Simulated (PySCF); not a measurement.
## Si3GeH10O

Si3GeH10O is a small molecule, neutral, singlet. The structure, one conformer, was relaxed in the gas phase by PBE0-D3(BJ)/def2-SVP. No frequency run checks that it is a minimum.

SMILES: [SiH3]O[SiH]([SiH3])[GeH3]

```tsv
atom	x (Å)	y (Å)	z (Å)
Si1	-0.034	-0.658	-0.510
Si2	-2.122	-1.514	0.123
O3	0.914	-0.575	0.862
Si4	2.135	0.281	1.590
Ge5	-0.273	1.499	-1.513
H6	0.616	-1.562	-1.514
H7	-1.983	-2.860	0.760
H8	-3.004	-1.632	-1.080
H9	-2.762	-0.578	1.099
H10	2.105	-0.008	3.051
H11	3.460	-0.117	1.027
H12	1.934	1.746	1.363
H13	1.102	2.129	-1.816
H14	-1.050	1.366	-2.838
H15	-1.049	2.457	-0.589
```

Shieldings: GIAO PBE0/pcSseg-1. Shifts are against computed references at the same level: H TMS (σ 31.27 ppm), Si TMS (σ 352.0 ppm). Core levels by delta-SCF with SCAN, pcX-2 on the ionised atom and pcseg-1 elsewhere, spin-free X2C (2p3/2 is the spin-free 2p value less a third of a first-order spin-orbit splitting); from the vacuum level, for chosen atoms.

Problem. Give the shieldings and core levels atom by atom.

Solution. 
```tsv
atoms	bonded to	σ (ppm)	δ (ppm)	core level (eV)
Si1	1 Ge + 1 O + 1 Si + 1 H	353.9	-1.9	2p3/2 106.96
Si2	1 Si + 3 H	455.4	-103.4	2p3/2 106.45
O3	2 Si	340.6	-	1s 537.69
Si4	1 O + 3 H	386.6	-34.6	2p3/2 107.55
Ge5	1 Si + 3 H	1677.1	-	-
H6	1 Si	25.22	6.05	-
H7 H8 H9	1 Si	27.67	3.60	-
H10 H11 H12	1 Si	26.34	4.93	-
H13 H14 H15	1 Ge	27.63	3.63	-
```

Values are those of this one static structure, with the three H of a rotating XH3 group averaged; atoms that internal rotation interchanges would show their mean in an NMR spectrum.

Problem. Which of Si1, Si2, Si4 holds its core electrons tightest, and by how much against the loosest?

Solution. Si4 (bonded to 1 O + 3 H), by 1.10 eV over Si2 (bonded to 1 Si + 3 H).

Problem. By CAM-B3LYP/def2-SVPD (TDDFT singlets, Tamm-Dancoff triplets, ionisation by delta-SCF), where does absorption start, and what does vertical ionisation take?

Solution. The lowest singlet lies at 5.84 eV (f 0.021), the strongest of the first 6 at 7.33 eV (f 0.296), the lowest triplet at 5.26 eV; vertical ionisation takes 9.43 eV.

Shieldings and excitations lack spin-orbit coupling, which matters at and next to atoms heavier than Zn.

The 3 runs behind this took 3.7 min in all, one thread each of Arm Neoverse V1 on a shared host, launched as `OMP_NUM_THREADS=1 python cluster_run.py task.json out`.
